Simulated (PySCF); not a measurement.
Polarisability and C₆ of At⁺ (astatine, charge +1)

[Xe] 4f14 5d10 6s2 6p4, high-spin 3P determinant. Calculation: PySCF 2.14, in def2-QZVPPD with the def2 core potential (60 electrons) (8s7p5d4f1g, 91 functions); scalar relativity through the core potential. Coupled (time-dependent) response in atomic units; α is the mean over directions.

```json
{"method": "CAM-B3LYP", "mean α (bohr³)": "23.82", "α xx, yy, zz": "22.83, 25.80, 22.83", "C₆ (like pair)": "237.6", "S(−4)": "101.9"}
```

S(−4) is the Cauchy moment in α(ω) = α(0) + S(−4) ω² + …

Spin-orbit coupling is absent.

α(iu) at CAM-B3LYP:

| u (hartree) | α(iu) (bohr³) |
| --- | --- |
| 0 | 23.82 |
| 0.0500 | 23.57 |
| 0.100 | 22.86 |
| 0.200 | 20.47 |
| 0.300 | 17.60 |
| 0.500 | 12.57 |
| 0.750 | 8.527 |
| 1.00 | 6.180 |
| 1.50 | 3.793 |
| 2.00 | 2.641 |
| 3.00 | 1.537 |
| 5.00 | 0.7141 |

A single London oscillator, α(iu) = α/(1 + u²/ω²), gives C₆ = (3/4) ω α². Matching the computed C₆ needs ω = 4 × 237.6 / (3 × 23.82²) = 0.558 hartree.

For an ion, C₆ is the dispersion term alone; charge-induced terms of lower order in 1/R come first.

The components differ because the open shell of this determinant is not spherical; for a pure term their mean is the scalar polarisability.

Energies and moments cover only the electrons outside the core potential. Spin-orbit coupling is strong in this species (close to jj coupling), so the high-spin LS determinant is a model state, not a physical level.
